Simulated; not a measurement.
Effect of the nuclear size on neutral tennessine, [Rn] 5f14 6d10 7s2 7p5. Calculated with a radial shooting solver on a logarithmic mesh with Libxc functionals: Dirac Kohn-Sham, relativistic LDA (MacDonald-Vosko exchange, VWN5 correlation), spin-unpolarised, spherical densities, finite nucleus; open shells are shared between the two j in proportion to 2j + 1; Fermi nuclear charge, rms radius 6.13 fm. The rms radius is varied about that value; shifts are against it.

rms radius (fm)  total energy shift (eV)  density at nucleus (e/bohr^3)  1s1/2 shift (meV)  2s1/2 shift (meV)  6s1/2 shift (meV)  6p1/2 shift (meV)  7s1/2 shift (meV)  7p1/2 shift (meV)  7p3/2 shift (meV)
5.2831                             -1150                       6.32e+07            -395000             -89700               -512              -90.4              -84.0              -9.33               3.45
5.5712                              -759                      5.979e+07            -261000             -59100               -337              -59.6              -55.3              -6.15               2.27
6.1289                                 0                      5.412e+07              0.000              0.000              0.000              0.000              0.000              0.000              0.000
6.6376                               691                      4.979e+07             237000              53600                306               54.5               50.1               5.63              -2.08
7.1708                              1410                      4.592e+07             485000             109000                624                112                102               11.5              -4.25

Slopes of the eigenvalues against <r^2> in GHz/fm^2, as finite differences over the two radii next to the reference (eigenvalue slopes, not the field-shift constants of lines): 1s1/2 9240000, 2s1/2 2090000, 6s1/2 11900, 6p1/2 2120, 7s1/2 1960, 7p1/2 219, 7p3/2 -80.8.

Timing: 5 timed runs behind this took 0.25 to 0.26 s of wall time each (median 0.26 s), on one thread (processor not recorded).
